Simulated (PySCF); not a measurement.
Run record: geometry optimisation, `CC#[N]->[In]([CH3])([CH3])[CH3]` (In(NCMe)Me3).

Computed with PBE0-D3(BJ)/def2-SVP geometry optimisation, gas phase, def2 core potentials past Kr (PySCF 2.14.0). Start geometry: GFN2-xTB. The input is one job of a driver script: a line of settings, then coordinates in Å.

Input:
```
{"job": {"xc": "PBE0", "basis": "def2-SVP", "d3": "d3bj", "grid": 1, "maxiter": 30, "shake": 0.03, "kind": "geom"}, "charge": 0, "multiplicity": 1}
In     0.099040     0.070210    -1.283780
N      0.061190     0.251680     1.130060
C     -0.062870    -0.037290     2.212790
C      0.000520    -0.377440     3.610350
H      0.355600     0.371480     4.198490
H      0.399770    -1.317230     3.783360
H     -1.119580    -0.490260     3.898050
C      2.306070     0.124020    -1.510380
H      2.552280     0.124590    -2.485490
H      2.656150    -0.796570    -0.996020
H      2.672230     0.972730    -0.988340
C     -1.073030     2.054340    -1.562870
H     -1.244880     2.339730    -2.668780
H     -0.635540     2.875140    -1.044990
H     -2.114550     1.927790    -1.185590
C     -1.079840    -1.749940    -1.245330
H     -2.033290    -1.644220    -0.772400
H     -0.530030    -2.538770    -0.728840
H     -1.272000    -2.166520    -2.275690
```

Give the output.

```
step   0  E = -442.08902911  max force = 0.104748
step   1  E = -442.12075023  max force = 0.014198
step   2  E = -442.12230121  max force = 0.005750
step   3  E = -442.12275532  max force = 0.003087
step   4  E = -442.12286202  max force = 0.001629
step   5  E = -442.12293750  max force = 0.001359
step   6  E = -442.12298215  max force = 0.001143
step   7  E = -442.12303162  max force = 0.000700
step   8  E = -442.12307287  max force = 0.000662
step   9  E = -442.12311180  max force = 0.000639
step  10  E = -442.12314568  max force = 0.000754
step  11  E = -442.12317504  max force = 0.000749
step  12  E = -442.12319750  max force = 0.000559
step  13  E = -442.12320359  max force = 0.000485
step  14  E = -442.12321420  max force = 0.000619
step  15  E = -442.12321010  max force = 0.000296
step  16  E = -442.12320998  max force = 0.000148
step  17  E = -442.12321102  max force = 0.000207
step  18  E = -442.12321349  max force = 0.000237
optimisation converged
```

Energies in Eh; «max force» is the largest Cartesian gradient component in Eh/bohr.

Give the first gradient maximum in eV/Å.

With 1 Eh/bohr = 51.422 eV/Å, 5.386 eV/Å.

In short: final energy -442.12321 Eh after 18 steps; dipole 6.71 D.

Where do the atoms end?

0.320 Å rms from the input after alignment:
```
atom  x, y, z in Å
In1    0.0211    0.0401   -1.3087
N2    -0.0147   -0.0195    1.1774
C3    -0.0366   -0.0634    2.3298
C4    -0.0686   -0.1170    3.7773
H5     0.7467    0.4921    4.1931
H6     0.0518   -1.1557    4.1164
H7    -1.0291    0.2710    4.1450
C8     2.1981    0.0723   -1.4641
H9     2.5066    0.1743   -2.5168
H10    2.6388   -0.8573   -1.0728
H11    2.6209    0.9229   -0.9076
C12   -1.0909    1.9107   -1.4756
H13   -1.1490    2.2305   -2.5283
H14   -0.5986    2.7155   -0.9083
H15   -2.1197    1.7962   -1.1015
C16   -1.0416   -1.8505   -1.5541
H17   -2.0416   -1.8047   -1.0962
H18   -0.4838   -2.6823   -1.0970
H19   -1.1724   -2.0819   -2.6233
```

Time: 4.8 min of wall time; peak memory 0.77 GiB. Hardware: an Arm Neoverse V2 with one thread, shared host with 96 logical CPUs at a one-minute load of 42.
Labels such as C1 count atoms from 1, the log's own numbers from 0.
